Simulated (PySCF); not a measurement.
Here is a computed PBE0-D3(BJ)/def2-SVP geometry (Å):
```
atom  x, y, z in Å
N1     2.467    1.685    1.430
C2     2.113    0.682    0.972
C3     1.628   -0.560    0.380
C4     0.340   -0.372   -0.424
C5    -0.830    0.125    0.411
C6    -2.107    0.247   -0.385
F7    -2.461   -0.977   -0.906
H8     2.427   -0.969   -0.259
H9     1.472   -1.287    1.194
H10    0.074   -1.337   -0.881
H11    0.530    0.328   -1.256
H12   -1.005   -0.564    1.256
H13   -0.598    1.109    0.853
H14   -1.983    0.954   -1.224
H15   -2.934    0.607    0.250
```

Charge 0, singlet.

Task: Which heavy atoms are bonded, and with what formal order?

Result: N1–C2 1.16 Å (triple); C2–C3 1.46 Å (single); C3–C4 1.53 Å (single); C4–C5 1.52 Å (single); C5–C6 1.51 Å (single); C6–F7 1.38 Å (single). Bonds to hydrogen (Å): C3–H8 1.10; C3–H9 1.10; C4–H10 1.10; C4–H11 1.10; C5–H12 1.10; C5–H13 1.10; C6–H14 1.10; C6–H15 1.10.

Task: Write the SMILES.

Result: `N#CCCCCF`, C5H8FN, 5-fluorovaleronitrile. Among its features: nitrile and C–F bond.

Task: What is the point group of this geometry?

Result: C1 (no symmetry element, even within 0.4 Å).

Task: Classify the heavy atoms.

Result: N1: nitrile nitrogen; C2: nitrile carbon; C3: sp3 carbon next to a nitrile; C4: chain CH2 carbon; C5: chain CH2 carbon; C6: sp3 C–F carbon; F7: alkyl fluorine.

Task: What is the arrangement about C5?

Result: It has 4 neighbours (C4, C6, H12, H13) and is tetrahedral (angles from 106.5° to 112.8°).

Task: What is the arrangement about C4?

Result: It has 4 neighbours (C3, C5, H10, H11) and is distorted tetrahedral (angles from 106.6° to 113.5°).

Cost: the PBE0-D3(BJ)/def2-SVP geometry optimisation behind this (15 atoms in its input) took 36 s (wall time) on one thread of Arm Neoverse V2, with a peak memory of 0.69 GiB. The host was shared with other jobs.
